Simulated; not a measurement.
The uranium ion U29+, 63 electrons, occupied as [Kr] 4d10 4f14 5s2 5f1 (not the ground configuration). Calculated with a radial shooting solver on a logarithmic mesh with Libxc functionals: scalar-relativistic Kohn-Sham, PBE, spin-polarised, spherical densities, finite nucleus; open shells are filled with parallel spins first (spin-orbit coupling, left out, can overturn this in heavy ions); Fermi nuclear charge, rms radius 5.8571 fm.

Normalised radial functions P(r) = r R(r), r in bohr:

| r | 4d up | 5s down | 5f down |
|---|---|---|---|
| 0.0007122 | 0.0000 | 0.1321 | 0.0000 |
| 0.000816 | 0.0000 | 0.1445 | 0.0000 |
| 0.0009349 | 0.0001 | 0.1577 | 0.0000 |
| 0.001063 | 0.0001 | 0.1709 | 0.0000 |
| 0.001217 | 0.0001 | 0.1857 | 0.0000 |
| 0.001395 | 0.0001 | 0.2013 | 0.0000 |
| 0.001585 | 0.0002 | 0.2164 | 0.0000 |
| 0.001816 | 0.0003 | 0.2328 | 0.0000 |
| 0.002081 | 0.0004 | 0.2493 | 0.0000 |
| 0.002384 | 0.0006 | 0.2656 | 0.0000 |
| 0.002709 | 0.0008 | 0.2804 | 0.0000 |
| 0.003104 | 0.0012 | 0.2948 | 0.0000 |
| 0.003556 | 0.0017 | 0.3073 | 0.0000 |
| 0.004042 | 0.0023 | 0.3165 | 0.0000 |
| 0.00463 | 0.0034 | 0.3225 | 0.0000 |
| 0.005305 | 0.0048 | 0.3235 | 0.0000 |
| 0.006029 | 0.0067 | 0.3186 | 0.0000 |
| 0.006908 | 0.0095 | 0.3058 | 0.0001 |
| 0.007914 | 0.0135 | 0.2835 | 0.0001 |
| 0.008995 | 0.0187 | 0.2527 | 0.0002 |
| 0.01031 | 0.0264 | 0.2081 | 0.0003 |
| 0.01181 | 0.0370 | 0.1504 | 0.0004 |
| 0.01342 | 0.0507 | 0.0839 | 0.0007 |
| 0.01537 | 0.0703 | 0.0012 | 0.0011 |
| 0.01761 | 0.0969 | -0.0919 | 0.0018 |
| 0.02002 | 0.1300 | -0.1851 | 0.0029 |
| 0.02293 | 0.1759 | -0.2841 | 0.0046 |
| 0.02628 | 0.2351 | -0.3744 | 0.0073 |
| 0.02986 | 0.3052 | -0.4415 | 0.0111 |
| 0.03421 | 0.3964 | -0.4817 | 0.0173 |
| 0.0392 | 0.5055 | -0.4770 | 0.0265 |
| 0.04491 | 0.6308 | -0.4167 | 0.0402 |
| 0.05104 | 0.7592 | -0.3038 | 0.0588 |
| 0.05848 | 0.8979 | -0.1271 | 0.0864 |
| 0.067 | 1.0246 | 0.0935 | 0.1248 |
| 0.07614 | 1.1146 | 0.3152 | 0.1729 |
| 0.08724 | 1.1555 | 0.5257 | 0.2391 |
| 0.09995 | 1.1130 | 0.6611 | 0.3218 |
| 0.1136 | 0.9747 | 0.6770 | 0.4142 |
| 0.1301 | 0.7088 | 0.5455 | 0.5239 |
| 0.1491 | 0.3218 | 0.2620 | 0.6374 |
| 0.1695 | -0.1313 | -0.1049 | 0.7355 |
| 0.1942 | -0.6605 | -0.5185 | 0.8131 |
| 0.2224 | -1.1715 | -0.8440 | 0.8419 |
| 0.2528 | -1.5674 | -0.9692 | 0.8043 |
| 0.2896 | -1.8348 | -0.8404 | 0.6783 |
| 0.3318 | -1.9072 | -0.4407 | 0.4553 |
| 0.3771 | -1.7990 | 0.1108 | 0.1628 |
| 0.4321 | -1.5356 | 0.7458 | -0.2121 |
| 0.495 | -1.1854 | 1.2701 | -0.6096 |
| 0.5626 | -0.8433 | 1.5456 | -0.9504 |
| 0.6446 | -0.5248 | 1.5581 | -1.2151 |
| 0.7385 | -0.2872 | 1.3249 | -1.3277 |
| 0.8461 | -0.1359 | 0.9593 | -1.2685 |
| 0.9616 | -0.0578 | 0.6091 | -1.0775 |
| 1.102 | -0.0194 | 0.3166 | -0.7912 |
| 1.262 | -0.0053 | 0.1355 | -0.4989 |
| 1.435 | -0.0012 | 0.0501 | -0.2773 |
| 1.644 | -0.0002 | 0.0138 | -0.1239 |
| 1.883 | 0.0000 | 0.0029 | -0.0449 |
| 2.14 | 0.0000 | 0.0005 | -0.0139 |
| 2.452 | 0.0000 | 0.0001 | -0.0031 |

4d up: eigenvalue -1494.5 eV, 1 radial node at r = 0.164 bohr, <r> = 0.351 bohr, 90 % of the charge inside 0.518 bohr. 5s down: eigenvalue -1010.7 eV, 4 radial nodes at r = 0.0154, 0.0634, 0.164, 0.368 bohr, <r> = 0.615 bohr, 90 % of the charge inside 0.857 bohr. 5f down (empty): eigenvalue -620.94 eV, 1 radial node at r = 0.401 bohr, <r> = 0.769 bohr, 90 % of the charge inside 1.11 bohr.

Run time: the calculation behind this took 0.26 s (wall time) on one thread (processor not recorded).
